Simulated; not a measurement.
`FC(F)(F)O[SiH](Cl)Cl` + `C=C[SiH2]S` → `C=C[SiH2]S[SiH](Cl)Cl` + `OC(F)(F)F`  (ligand exchange at the Si–O bond)

Program: an electronic-structure code. Geometries: PBE0-D4/def2-TZVP. ΔE: electronic, gas phase. CCSD(T)/CBS is the MP2 limit (def2-TZVPP, def2-QZVPP) plus CCSD(T) − MP2 in def2-TZVPP, frozen cores. DFT in def2-TZVPP. B3LYP here is the variant with VWN-RPA as its local correlation; programs differ in this. Each species was taken in one conformer, which may not be the lowest.

`FC(F)(F)O[SiH](Cl)Cl`:

```xyz
9

F     1.839    0.993   -1.389
C     1.100    0.780   -0.311
F     0.937    1.941    0.317
F     1.786   -0.029    0.510
O    -0.075    0.247   -0.667
Si   -1.036   -0.805    0.172
Cl   -1.459   -0.053    2.003
Cl   -2.709   -0.963   -0.946
H    -0.383   -2.111    0.310
```

`C=C[SiH2]S`:

Cartesian coordinates in Å:
```
C -1.571 -0.111 -0.772
C -0.610 -0.667 -0.038
Si 1.133 -0.035 -0.061
S 1.781 0.599 1.878
H -1.372 0.734 -1.426
H -2.596 -0.473 -0.757
H -0.861 -1.507 0.606
H 1.201 1.071 -1.052
H 2.110 -1.097 -0.413
H 0.786 1.487 2.036
```

`C=C[SiH2]S[SiH](Cl)Cl`:

Cartesian coordinates in Å:
```
C -0.064 1.456 -1.546
C -0.020 1.464 -0.217
Si -1.222 0.493 0.798
S -0.248 -0.966 2.059
Si 0.987 -1.980 0.689
Cl 0.026 -2.380 -1.073
Cl 2.690 -0.939 0.246
H -0.799 0.869 -2.090
H 0.636 2.026 -2.151
H 0.747 2.053 0.283
H -1.926 1.332 1.799
H -2.196 -0.173 -0.099
H 1.389 -3.257 1.303
```

`OC(F)(F)F`:

Z-matrix (Å, degrees):
```
C
F 1 1.340
F 1 1.319 2 108.6
O 1 1.341 2 112.3 3 -120.0
F 1 1.340 2 106.5 3 116.8
H 4 0.964 1 109.1 2 -59.9
```

```
             level  ΔE (kJ/mol)
          B3LYP-D4         18.6
              PBE0         16.9
     HF/def2-TZVPP         47.1
    MP2/def2-TZVPP         14.8
    MP2/def2-QZVPP         13.2
SCS-MP2/def2-QZVPP         21.8
      HF/CBS(def2)         49.8
    CCSD/CBS(def2)         24.5
```

Question: What does CCSD(T)/CBS give? (Estimate.)

Answer: the program gave: +19.3 kJ/mol. The listed levels differ from it by -0.7, -2.4, 27.8, -4.5, -6.1, 2.5, 30.5, 5.2 kJ/mol.

Largest T1 diagnostic among the species: 0.011.

In def2-TZVPP, CCSD(T) changes the Hartree–Fock value by −23.6 kJ/mol (the triples alone add −5.2 kJ/mol) and MP2 changes it by −32.3 kJ/mol. The D4 term adds −15.7 kJ/mol with B3LYP and −9.1 kJ/mol with PBE0; it sums over pairs of atoms, weighted by their polarisabilities, and B3LYP, whose exchange is more repulsive, gets the larger term.

CCSD(T)/CBS has its own doubt, a few kJ/mol and more with outer-core shells, so smaller differences from it don't rank the levels.

Wall-clock times of runs on species here (6 to 13 atoms): PBE0-D4/def2-TZVPP single point (4 runs), 1.6 to 4.7 s each on 2 threads, plus one NVIDIA H100 GPU for 2 of the runs; MP2/def2-QZVPP single point (4 runs), 3.6 to 32 s each on 2 threads, plus one NVIDIA H100 GPU for 2 of the runs; CCSD(T)/def2-TZVPP single point (4 runs), 6.5 s to 2 min each on 2 threads, plus one NVIDIA H100 GPU for 2 of the runs; PBE0-D4/def2-TZVP vibrational analysis (2 runs), 60 s to 3.6 min each on 2 threads. They ran on AMD EPYC 7R13 or Arm Neoverse V1 (where recorded). Some hosts and some GPUs were shared with other jobs. The program was a development build.
